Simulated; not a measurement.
Q: The mean radii <r> (bohr) of the occupied orbitals of an atom or ion are listed with their occupations. Method: scalar-relativistic Kohn-Sham, exchange-only LDA, spin-polarised, spherical densities, point nucleus; computed with a radial shooting solver on a logarithmic mesh with Libxc functionals.

| orbital | occ. | <r> |
|---|---|---|
| 1s down | 1 | 0.01504 |
| 1s up | 1 | 0.01504 |
| 2s up | 1 | 0.06326 |
| 2s down | 1 | 0.06326 |
| 2p up | 3 | 0.05802 |
| 2p down | 3 | 0.05802 |
| 3s up | 1 | 0.1625 |
| 3s down | 1 | 0.1625 |
| 3p up | 3 | 0.1651 |
| 3p down | 3 | 0.1650 |
| 3d up | 5 | 0.1496 |
| 3d down | 5 | 0.1495 |
| 4s up | 1 | 0.3381 |
| 4s down | 1 | 0.3383 |
| 4p up | 3 | 0.3550 |
| 4p down | 3 | 0.3553 |
| 4d up | 5 | 0.3577 |
| 4d down | 5 | 0.3580 |
| 4f up | 2 | 0.3354 |

Name the element and its charge. Open shells, if any, are filled with parallel spins first.

A: Z = 86, radon, charge +38: Rn38+ in [Kr] 4d10 4f2. The 1s radius gives Z: for a bare nucleus <r> = (2 gamma + 1)/(2Z) with gamma = sqrt(1 - (Z/c)^2), 0.01487 bohr for Z = 86, and screening makes it slightly larger (0.01504 here). The occupations add up to 48, and the charge is Z minus that.

Run time: the calculation behind this took 0.23 s of wall time on one thread (processor not recorded).
